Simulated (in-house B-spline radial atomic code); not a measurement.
Configurations of Cm, with energies counted from [Rn] 5f7 6d1 7s2. All numbers are computed (Dirac-Hartree-Fock, average of configuration; Fermi nucleus of rms radius 5.81532 fm) with a radial B-spline atomic code at the basis-set limit, not measured. Energies include first-order Breit, QED and recoil terms.

Occupations are held fixed; configurations that lie above the ionisation limit could autoionise.

```json
{"configuration": "[Rn] 5f7 7s2 9s1", "E - E(ref) (eV)": "3.291", "highest orbital": "9s1/2", "its <r> (bohr)": "19.68"}
{"configuration": "[Rn] 5f7 7s2 9d1", "E - E(ref) (eV)": "3.8533", "highest orbital": "9d5/2", "its <r> (bohr)": "39.07"}
{"configuration": "[Rn] 5f7 7s2 11p1", "E - E(ref) (eV)": "3.9848", "highest orbital": "11p3/2", "its <r> (bohr)": "56.95"}
{"configuration": "[Rn] 5f7 7s2 7g1", "E - E(ref) (eV)": "4.0656", "highest orbital": "7g9/2", "its <r> (bohr)": "63.49"}
{"configuration": "[Rn] 5f7 6d1 7s1 10p1", "E - E(ref) (eV)": "5.0941", "highest orbital": "10p3/2", "its <r> (bohr)": "40.68"}
{"configuration": "[Rn] 5f7 6d1 7s1 7g1", "E - E(ref) (eV)": "5.317", "highest orbital": "7g7/2", "its <r> (bohr)": "63.49"}
```

Q: Order these further configurations by energy, lowest first.
A. [Rn] 5f6 5g1 6d1 7s2
B. [Rn] 5f6 6d2 7s2
C. [Rn] 5f7 6d1 6g1 7s1
D. [Rn] 5f7 7s2 8p1
E. [Rn] 5f7 7s2 10d1

A: D (2.937 eV), E (3.9977 eV), B (4.4409 eV), C (5.2167 eV), A (9.1495 eV).

Q: How far above the reference does [Rn] 5f7 6d1 7s1 8p1 lie?

A: 4.2478 eV; its least bound orbital is 8p3/2 with <r> = 14.98 bohr.

Cost: 13 timed runs behind this took 2.2 to 11 s of wall time each (median 8.9 s), on one thread (processor not recorded).
